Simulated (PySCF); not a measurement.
Ranking problems on computed properties.

Species are written as SMILES; each is one conformer at its optimised geometry, gas phase, non-relativistic unless stated. Electronic properties by PySCF.

The conformers computed, where there is a choice (atom-mapped SMILES and torsion angles):
- `[CH3:1][C:2]#[C:3][Si@H:4]([O:5][SiH3:6])[O:7][SiH2:8][CH3:9]`: C3–Si4–O5–Si6 -93°, C3–Si4–O7–Si8 77°, Si4–O7–Si8–C9 45°
- `[CH2:1]=[C:2]1[SiH2:3][C@H:4]1[n:5]1[cH:6][cH:7][cH:8][cH:9]1`: Si3–C4–N5–C6 46°
- `[CH3:1]/[C:2](=[CH:3]/[C:4](=[O:5])[OH:6])[SiH:7]([SiH3:8])[SiH3:9]`: C2–C3–C4–O5 1°, C1–C2–Si7–Si8 112°, H–O6–C4–C3 180°
- `[CH:1]#[C:2][Si@@:3]([SiH3:4])([O:5][CH3:6])[O:7][SiH2:8][CH3:9]`: C2–Si3–O5–C6 -66°, C2–Si3–O7–Si8 65°, Si3–O7–Si8–C9 55°
- `[O:1]=[C:2]([OH:3])[C@@H:4]([SiH3:5])[Si@@H:6]1[CH2:7][C@@H:8]1[SiH3:9]`: O1–C2–C4–Si5 -82°, C2–C4–Si6–C7 162°, H–O3–C2–O1 -1°
- `[CH3:1]/[C:2](=[CH:3]/[CH:4]=[O:5])[SiH2:6][O:7][SiH2:8][SiH3:9]`: C2–C3–C4–O5 0°, C1–C2–Si6–O7 1°
- `[CH3:1]/[C:2](=[CH:3]\[CH:4]=[O:5])[SiH2:6][O:7][SiH2:8][SiH3:9]`: C2–C3–C4–O5 2°, C1–C2–Si6–O7 -179°
- `[CH2:1]=[CH:2][SiH2:3][C:4]([SiH3:5])([SiH3:6])[C:7](=[O:8])[OH:9]`: C1–C2–Si3–C4 -154°, C2–Si3–C4–Si5 -68°, Si3–C4–C7–O8 7°, H–O9–C7–C4 180°

The conformers of `O[Si@@H]1C[C@H](F)C[C@@H]1[SiH3]` aren't listed.

(1) Rank by HOMO–LUMO gap, highest first (PBE0/pcSseg-1 at GFN2-xTB geometries).
A. `O[Si@@H]1C[C@H](F)C[C@@H]1[SiH3]`
B. `C/C(=C/C(=O)O)[SiH]([SiH3])[SiH3]`
C. `C=C1[SiH2][C@H]1n1cccc1`
D. `C#C[Si@@]([SiH3])(OC)O[SiH2]C`
E. `C(#C[Si@H](O[SiH3])O[SiH2]C)C`
F. `O=C(O)[C@@H]([SiH3])[Si@@H]1C[C@@H]1[SiH3]`
G. `C/C(=C/C=O)[SiH2]O[SiH2][SiH3]`

(2) Rank by smallest rotational constant, highest first (GFN2-xTB).
A. `C/C(=C\C=O)[SiH2]O[SiH2][SiH3]`
B. `O([Si@](OC)(C#C)[SiH3])[SiH2]C`
C. `C=C1[SiH2][C@H]1n1cccc1`
D. `C=C[SiH2]C([SiH3])([SiH3])C(=O)O`

(3) Rank by dipole moment, highest first (PBE0/pcSseg-1 at GFN2-xTB geometries).
A. `C=C1[SiH2][C@H]1N1C=CC=C1`
B. `C1=C([SiH2]C1)C#CC(F)(F)F`
C. `C/C(=C/C(=O)O)[SiH]([SiH3])[SiH3]`
D. `C=C[SiH2]C([SiH3])([SiH3])C(=O)O`
E. `C#C[Si@@]([SiH3])(OC)O[SiH2]C`

(4) Give the two extremes of that set in atomic units.

(5) Rank by HOMO energy, highest first (PBE0/pcSseg-1 at GFN2-xTB geometries).
A. `O=C(O)[C@@H]([SiH3])[Si@@H]1C[C@@H]1[SiH3]`
B. `C=C1[SiH2][C@H]1N1C=CC=C1`
C. `C/C(=C\C=O)[SiH2]O[SiH2][SiH3]`
D. `C#C[Si@@]([SiH3])(OC)O[SiH2]C`
E. `FC(F)(F)C#CC1=CC[SiH2]1`
F. `C/C(=C/C=O)[SiH2]O[SiH2][SiH3]`

Results:

(1) A (8.52 eV), E (7.91 eV), D (7.40 eV), F (6.75 eV), B (5.85 eV), G (5.42 eV), C (5.01 eV).

(2) C (0.850 GHz), D (0.654 GHz), B (0.592 GHz), A (0.323 GHz).

(3) B (4.72 D), C (2.52 D), A (2.25 D), D (1.47 D), E (1.29 D).

(4) `C#C[Si@@]([SiH3])(OC)O[SiH2]C`: 0.51 au; `FC(F)(F)C#CC1=CC[SiH2]1`: 1.86 au.

(5) B (-5.98 eV), A (-6.88 eV), C (-7.24 eV), E (-7.56 eV), F (-7.74 eV), D (-7.93 eV).

Cost: 10 timed runs behind this (PBE0/pcSseg-1 NMR shielding; inputs of 15 to 21 atoms) took 34 s to 2.1 min of wall time each (median 1.7 min), on one thread of Arm Neoverse N1 or Arm Neoverse V1. The hosts were shared with other jobs, which can slow a run.
